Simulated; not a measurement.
All-electron atom: Pm in [Xe] 4f5 6s2. Method: Dirac Kohn-Sham, LDA (Slater exchange, Perdew-Zunger correlation), spin-unpolarised, spherical densities, point nucleus; open shells fill j = l - 1/2 first; computed with a radial shooting solver on a logarithmic mesh with Libxc functionals.

Spin-orbit splittings of the eigenvalues, e(l+1/2) - e(l-1/2), with zeta = 2 splitting/(2l+1) and mean radii in bohr:

shell,occ.,splitting (eV),zeta (eV),<r> j=l-1/2,<r> j=l+1/2
2p,6,559.6,373.0,0.08247,0.08899
3p,6,112.5,74.97,0.2500,0.2626
3d,10,24.40,9.759,0.2340,0.2379
4p,6,24.69,16.46,0.6083,0.6373
4d,10,4.385,1.754,0.6830,0.6934
4f,5,0.4681,0.1337,1.062,1.086
5p,6,3.309,2.206,1.631,1.729

Timing: the run behind this needed 0.15 s (wall time) on one thread of Arm Neoverse V2. The host was shared with other jobs, which can slow a run.
